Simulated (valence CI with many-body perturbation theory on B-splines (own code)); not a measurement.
Values are calculated unless marked as measured or tabulated.
Ts83+: magnetic and hyperfine properties of the levels

Level of theory: configuration interaction combined with many-body perturbation theory (CI+MBPT): six valence electrons over a frozen Dirac-Fock core [Ar] 3d10, radial functions for each j: 9 s, 9 p, 8 d, 6 f, 3 g, 1 h, with the one-electron correlation potential Σ1, the two-electron term Σ2, the three-electron term Σ3, Breit, model QED; selected CI, second order for the rest, scaled by the run's own slope (own B-spline code, finite nucleus).

The last digits are not significant, and no measured levels were compared; by estimate large intervals hold to a few tenths of a per cent, small ones and those within an open d or f shell to about a per cent. Among the levels kept, up to 760 cm⁻¹ of a level comes from second order outside the variational space, and about a tenth of that is noise between levels of different J, which matters for small intervals. The start configuration was taken from a lighter ion of the sequence.

A/g_I is the dipole constant over the nuclear g factor μ/I (μ in nuclear magnetons, uniformly magnetised nucleus), B/Q the quadrupole constant per barn. Both hold the static response of the core; the bare values leave it out. Large factors of s and p1/2 electrons are usually good to 5 to 10 %; those of open d and f shells near neutrality can be off by tens of per cent, and small factors of p3/2, d and f electrons come from cancelling terms and can be off by a factor of two or in sign, in half-filled shells by more. B is blank for J = 1/2, where it vanishes, and for nearly pure S terms. Energies count from the lowest level. Levels with J = 0 are left out.

Levels are named by their leading jj configuration (3d3/2^4 stands for four electrons in 3d with j = 3/2), which in mixed levels can hold well under half, so a name can repeat and another be missing.

```csv
Level,E (× 10³ cm⁻¹),g,A/g_I (MHz),A/g_I bare,B/Q (MHz/b),B/Q bare
(4s^2 4p1/2^2 4p3/2^2) J=2,0.00,1.320,346000,332000,28000,27400
(4s^2 4p1/2^2 4p3/2 4d3/2) J=2,2577.9,1.044,268000,261000,-8340,-8160
(4s^2 4p1/2^2 4p3/2 4d3/2) J=1,2641.7,1.068,263000,257000,-410000,-402000
(4s^2 4p1/2^2 4p3/2 4d3/2) J=3,2643.1,1.060,267000,260000,1010000,994000
(4s^2 4p1/2^2 4p3/2 4d5/2) J=4,4281.3,1.237,169000,164000,988000,965000
(4s^2 4p1/2^2 4p3/2 4d5/2) J=2,4362.4,1.208,89800,89100,-574000,-563000
(4s^2 4p1/2^2 4p3/2 4d5/2) J=3,4509.7,1.216,147000,143000,-103000,-102000
(4s^2 4p1/2^2 4p3/2 4d5/2) J=1,4572.4,1.070,-150000,-138000,123000,121000
(4s^2 4p1/2^2 4d3/2^2) J=2,5207.5,0.773,190000,190000,329,287
(4s^2 4p1/2^2 4d3/2 4d5/2) J=3,6957.2,1.059,103000,103000,3360,1950
(4s^2 4p1/2^2 4d3/2 4d5/2) J=4,6975.2,1.030,122000,122000,454000,443000
(4s^2 4p1/2^2 4d3/2 4d5/2) J=2,7024.3,1.121,74300,75200,-134000,-133000
(4s^2 4p1/2^2 4d3/2 4d5/2) J=1,7074.5,1.491,-30100,-29400,52400,51000
(4s^2 4p1/2^2 4p3/2 4f5/2) J=3,7174.5,0.985,121000,121000,-169000,-168000
(4s^2 4p1/2^2 4p3/2 4f5/2) J=2,7218.9,0.921,62200,66700,-543000,-532000
(4s^2 4p1/2^2 4p3/2 4f5/2) J=1,7242.4,0.481,-199000,-176000,93600,90200
(4s^2 4p1/2^2 4p3/2 4f5/2) J=4,7322.2,1.048,140000,140000,677000,659000
(4s^2 4p1/2^2 4p3/2 4f7/2) J=5,7754.2,1.187,118000,115000,881000,852000
(4s^2 4p1/2^2 4p3/2 4f7/2) J=3,7759.4,1.136,21500,23600,-687000,-678000
(4s^2 4p1/2^2 4p3/2 4f7/2) J=4,7775.9,1.154,86700,85400,-254000,-256000
(4s^2 4p1/2^2 4p3/2 4f7/2) J=2,7880.3,1.036,-138000,-128000,254000,242000
(4s^2 4p1/2^2 4d5/2^2) J=4,8833.7,1.178,65300,65800,106000,103000
(4s^2 4p1/2^2 4d5/2^2) J=2,8875.0,1.187,62800,63400,-70400,-68200
(4s^2 4p1/2^2 4d3/2 4f5/2) J=4,9684.8,0.820,93500,97800,197000,189000
(4s^2 4p1/2^2 4d3/2 4f5/2) J=2,9743.7,0.823,50200,56100,-111000,-111000
(4s^2 4p1/2^2 4d3/2 4f5/2) J=3,9855.6,0.815,79000,83700,-27400,-30100
(4s^2 4p1/2 4p3/2^3) J=1,9923.3,1.487,-3130000,-3070000,-437000,-427000
(4s^2 4p1/2^2 4d3/2 4f5/2) J=1,9947.5,0.876,-81500,-70300,24100,22300
(4s^2 4p1/2 4p3/2^3) J=2,9981.4,1.147,3830000,3740000,-901000,-882000
(4s^2 4p1/2^2 4d3/2 4f7/2) J=4,10340,1.058,54600,56300,-49500,-56300
(4s^2 4p1/2^2 4d3/2 4f7/2) J=3,10388,1.135,21500,23700,-128000,-132000
(4s^2 4p1/2^2 4d3/2 4f7/2) J=5,10418,1.027,70900,72500,186000,173000
(4s^2 4p1/2^2 4d3/2 4f7/2) J=2,10448,1.300,-62500,-59600,59800,52900
```

Run time: the run behind this took 15 min on one thread of Intel Xeon at 2.3 GHz. The host was shared with other jobs.
